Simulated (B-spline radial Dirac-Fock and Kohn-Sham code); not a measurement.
# Electron momentum distribution of Am⁷⁷⁺: Compton profiles

System: americium as Am⁷⁷⁺, [Ne] 3s2 3p6.

Method: the impulse approximation on Dirac-Fock densities. Computed with a radial finite-basis atomic code. pz is in atomic units of momentum; subshell profiles are per electron, for a selection of subshells; open shells are spread over both j values by their weights.

```
 pz   J total   J 2s1/2   J 3p1/2   J 3p3/2
  0    0.4401    0.0251    0.0299    0.0330
0.8    0.4391    0.0250    0.0299    0.0330
  1    0.4386    0.0250    0.0299    0.0330
1.2    0.4380    0.0250    0.0299    0.0330
1.4    0.4372    0.0250    0.0299    0.0330
1.6    0.4363    0.0249    0.0299    0.0330
1.8    0.4353    0.0249    0.0299    0.0330
  2    0.4342    0.0248    0.0299    0.0330
2.5    0.4309    0.0247    0.0299    0.0330
  3    0.4268    0.0245    0.0299    0.0329
  4    0.4165    0.0240    0.0297    0.0326
  5    0.4034    0.0235    0.0293    0.0321
  7    0.3694    0.0220    0.0279    0.0299
 10    0.3059    0.0193    0.0238    0.0240
 15    0.2031    0.0141    0.0137    0.0117
 20    0.1373   0.00920   0.00584   0.00423
 30   0.08028   0.00307   0.00137   0.00175
 40   0.04995   0.00102   0.00125   0.00150
 60   0.01975  0.000608  0.000648  0.000478
100  0.005025  0.000363  9.80e-05  3.77e-05
```

J(0) = 0.4401. The 3p3/2 subshell gives the largest part, 30 %.

Mean momentum ⟨p⟩ by subshell (a.u.): 1s1/2 119, 2s1/2 42.6, 2p1/2 54.9, 2p3/2 43.4, 3s1/2 22.6, 3p1/2 26.6, 3p3/2 23.3.
